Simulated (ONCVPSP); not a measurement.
**What the settings do to the ONCV potential of Np (Z = 93)**

Base potential:

- Element: Np (Z = 93)
- Generator: ONCVPSP 4.0.1
- Type: optimised norm-conserving Vanderbilt (ONCV)
- Functional: Wu-Cohen
- Relativity: fully relativistic
- Frozen core: [Xe] 4f14 5d10
- Valence charge: 15
- Reference configuration: 5f4 6s2 6p6 6d1 7s2
- Partial waves: 6s+7s: rc 2.65 bohr, ncon 4, nbas 9, qcut 4.9 1/bohr, 2 projectors; 6p: rc 2.45 bohr, ncon 4, nbas 7, qcut 4.7 1/bohr, 3 projectors, debl 1.4 Ha; 6d: rc 3.20 bohr, ncon 4, nbas 8, qcut 4.1 1/bohr, 1 projector; 5f: rc 1.50 bohr, ncon 3, nbas 8, qcut 9.8 1/bohr, 2 projectors, debl 1.6 Ha
- Local potential: polynomial inside 1.30 bohr (lpopt 1, dvloc0 3 Ha)
- Core correction: Teter function, fcfact 2.5, rcfact 1.65

Open shells are filled in proportion to 2j + 1.

Cutoffs, loose and tight: the cutoffs (Ha) at which the residual kinetic energy of the hardest occupied pseudo-wave falls to 1 and 0.1 mHa per electron. They do not see the model core or the augmentation charge, which bear on the density cutoff. Test errors are all-electron minus pseudo excitation energies from the reference, over the configurations 5f4 6s2 6p6 6d1 7s1; 5f4 6s2 6p6 6d1 7s0; 5f4 6s2 6p6 6d0 7s0; 5f5 6s2 6p6 6d0 7s1. A dash means not determined; rows that change the core or the reference have their own tests. The largest error is taken over the tests solved by every variant that gives reliable tests at all: 5f4 6s2 6p6 6d1 7s0; 5f4 6s2 6p6 6d1 7s1; 5f5 6s2 6p6 6d0 7s1.

A true bound ghost makes a file unfit for plane-wave use even where its test errors are small: the radial tests pick states by their node count and pass the ghost by.

```csv
change,outcome,"cutoff, loose","cutoff, tight",bound ghosts,GHOST(+) flags above zero,largest test error (meV)
base,generated,41 Ha,45 Ha,none,"s, p3/2, p1/2",+11
"f: rc 1.08; local potential polynomial inside 1.08 bohr (lpopt 1, dvloc0 3 Ha)",generated,109 Ha,280 Ha,s,"p3/2, d5/2, p1/2, d3/2",-4.1
"f: rc 1.18; local potential polynomial inside 1.18 bohr (lpopt 1, dvloc0 3 Ha)",generated,54 Ha,207 Ha,s,"p3/2, p1/2",+8.0
f: rc 1.32,generated,45 Ha,96 Ha,none,"s, p3/2, p1/2",+4.5
f: rc 1.38,generated,43 Ha,54 Ha,none,"s, p3/2, p1/2",+6.1
f: rc 1.54,generated,40 Ha,44 Ha,none,"s, p3/2, p1/2",+13
f: rc 1.7,generated,37 Ha,42 Ha,none,"s, p3/2, p1/2",+21
f: rc 1.82,generated,36 Ha,40 Ha,none,"s, p3/2, p1/2",+29
f: rc 1.94,generated,34 Ha,38 Ha,none,"s, p3/2, p1/2",+38
f: rc 2.08,generated,33 Ha,37 Ha,none,"s, p3/2, p1/2",+49
f: rc 2.16,generated,32 Ha,36 Ha,none,"s, p3/2, p1/2",+59
```

Reading the sweep of the f radius (base included, trends over the rows without a ghost): The loose cutoff falls from 45 Ha at 1.32 to 32 Ha at 2.16 bohr. A larger radius leaves more room for a smooth pseudo-wave, so fewer plane waves are needed; a smaller one forces it to follow the all-electron wave where it bends sharply. Bound ghosts are found at 1.08, 1.18 bohr.

Timing: 11 timed runs behind this took 12 to 13 s of wall time each (median 12 s), on one thread (processor not recorded).
